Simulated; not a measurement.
`[AlH2][O]B[SiH2][SiH3]` and `COB[SiH2][SiH3]` differ in one atom or group.

PBE0-D4/def2-TZVP geometries, multiplicity 1. Each molecule was computed in one conformer, which needn't be the lowest.

```
                                          property  `[AlH2][O]B[SiH2][SiH3]`
             HOMO energy (ωB97M-V/def2-TZVPP) / eV                     -9.28
              HOMO–LUMO gap (PBE0/def2-TZVPP) / eV                      5.79
               HOMO energy (B3LYP/def2-TZVPP) / eV                     -7.00
           HOMO–LUMO gap (ωB97M-V/def2-TZVPP) / eV                      9.46
                HOMO energy (PBE0/def2-TZVPP) / eV                     -7.19
size of the dipole moment (ωB97M-V/def2-TZVPP) / D                      1.69
```

Q: Give the same properties after the change, and the shifts. (An estimate is asked.)

A: the program gave:
```json
{"property": "HOMO energy (ωB97M-V/def2-TZVPP) / eV", "`COB[SiH2][SiH3]`": "-9.61", "shift": "-0.33"}
{"property": "HOMO–LUMO gap (PBE0/def2-TZVPP) / eV", "`COB[SiH2][SiH3]`": "6.39", "shift": "0.60"}
{"property": "HOMO energy (B3LYP/def2-TZVPP) / eV", "`COB[SiH2][SiH3]`": "-7.36", "shift": "-0.36"}
{"property": "HOMO–LUMO gap (ωB97M-V/def2-TZVPP) / eV", "`COB[SiH2][SiH3]`": "10.30", "shift": "0.84"}
{"property": "HOMO energy (PBE0/def2-TZVPP) / eV", "`COB[SiH2][SiH3]`": "-7.56", "shift": "-0.37"}
{"property": "size of the dipole moment (ωB97M-V/def2-TZVPP) / D", "`COB[SiH2][SiH3]`": "2.42", "shift": "0.73"}
```

With PBE0 the HOMO falls by 0.37 eV and the LUMO rises by 0.23 eV, so the gap widens by about 0.60 eV. PBE moves the HOMO by -0.34 eV and ωB97M-V by -0.33 eV. Dipoles are sizes alone; their direction can turn.

B3LYP here is the variant with VWN-RPA as its local correlation; programs differ in this.

Positive LUMOs are unbound, so they and the gaps depend on the basis.

Wall times of runs on species here (13 to 14 atoms): PBE0-D4/def2-TZVPP single point (2 runs), 4.1 to 4.9 s each; B97M-V/def2-TZVPP single point, 11 s; wB97M-V/def2-TZVPP single point (2 runs), 16 to 17 s each; PBE0-D4/def2-TZVP relaxation (2 runs), 29 s to 3.1 min each; PBE0-D4/def2-TZVP vibrational analysis, 4.3 min. They ran on 4 threads of Arm Neoverse V2 or virtual AMD Turin. The hosts were shared, and the program was a development build.
